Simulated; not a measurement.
Input:

Input:
```yaml
crystal:
  periodic: [false, false, false]
  atoms:
    - {symbol: C, position_ang: [-1.35905626, 0.01835902, 0.03901895]}
    - {symbol: C, position_ang: [-0.71624194, -1.31982445, -0.17718476]}
    - {symbol: C, position_ang: [0.60377648, -1.38249636, -0.10242708]}
    - {symbol: C, position_ang: [1.34163003, -0.10986432, 0.19196913]}
    - {symbol: S, position_ang: [0.05325124, 1.20711868, 0.07169583]}
    - {symbol: H, position_ang: [-2.04284101, 0.33802487, -0.74704930]}
    - {symbol: H, position_ang: [-1.86833395, 0.10910994, 1.00046800]}
    - {symbol: H, position_ang: [-1.35345050, -2.17845589, -0.34269438]}
    - {symbol: H, position_ang: [1.17161817, -2.29834124, -0.19969010]}
    - {symbol: H, position_ang: [1.74563607, -0.06247434, 1.20514092]}
    - {symbol: H, position_ang: [2.13672810, 0.13958705, -0.51034435]}
    - {symbol: H, position_ang: [0.13797339, 1.40160746, -1.26122153]}
basis:
  gaussian:
    orbitals: def2-TZVPD
hamiltonian:
  xc: {name: BLYP}
total_charge: 1
output: {forces: true}
```

Q: Which total energy does the run end on?

A: -554.51995 Eh (BLYP/def2-TZVPD). The basis has 257 functions.
